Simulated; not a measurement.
Values are calculated unless marked as measured or tabulated.
Species: Ds. Configuration: [Rn] 5f14 6d9 7s1 (a chosen configuration; the ground configuration is not known). Level of theory: scalar-relativistic Kohn-Sham, PBEsol, spin-polarised, spherical densities, finite nucleus; open shells are filled with parallel spins first (spin-orbit coupling, left out, can overturn this in heavy ions); Fermi nuclear charge, rms radius 6.05 fm (estimated from 0.836 A^(1/3) + 0.57 fm); hard spherical wall at 7 bohr (a radial shooting solver on a logarithmic mesh with Libxc functionals).

Normalised radial functions P(r) = r R(r), r in bohr:

| r | 7s down | 6d down |
|---|---|---|
| 0.001549 | 0.0544 | 0.0001 |
| 0.002099 | 0.0595 | 0.0002 |
| 0.002868 | 0.0623 | 0.0003 |
| 0.003887 | 0.0610 | 0.0008 |
| 0.005268 | 0.0533 | 0.0016 |
| 0.00714 | 0.0369 | 0.0035 |
| 0.009754 | 0.0091 | 0.0076 |
| 0.01322 | -0.0271 | 0.0155 |
| 0.01792 | -0.0646 | 0.0306 |
| 0.02428 | -0.0875 | 0.0570 |
| 0.03317 | -0.0727 | 0.0992 |
| 0.04496 | -0.0080 | 0.1506 |
| 0.06093 | 0.0820 | 0.1898 |
| 0.08257 | 0.1218 | 0.1709 |
| 0.1128 | 0.0331 | 0.0448 |
| 0.1529 | -0.1249 | -0.1518 |
| 0.2072 | -0.1449 | -0.2606 |
| 0.2808 | 0.0670 | -0.1061 |
| 0.3836 | 0.2304 | 0.2421 |
| 0.5199 | 0.0217 | 0.3794 |
| 0.7046 | -0.3065 | 0.0734 |
| 0.955 | -0.2552 | -0.4426 |
| 1.305 | 0.2032 | -0.7734 |
| 1.768 | 0.6135 | -0.7611 |
| 2.396 | 0.7020 | -0.5524 |
| 3.248 | 0.5218 | -0.3177 |
| 4.437 | 0.2605 | -0.1390 |
| 6.013 | 0.0709 | -0.0368 |

7s down (empty): eigenvalue -7.228 eV, 6 radial nodes at r = 0.0106, 0.0462, 0.120, 0.260, 0.529, 1.15 bohr, <r> = 2.63 bohr, 90 % of the charge inside 3.87 bohr. 6d down: eigenvalue -5.019 eV, 3 radial nodes at r = 0.121, 0.310, 0.737 bohr, <r> = 1.93 bohr, 90 % of the charge inside 3.01 bohr.

Time and hardware: the calculation behind this took 0.55 s on one thread (processor not recorded).
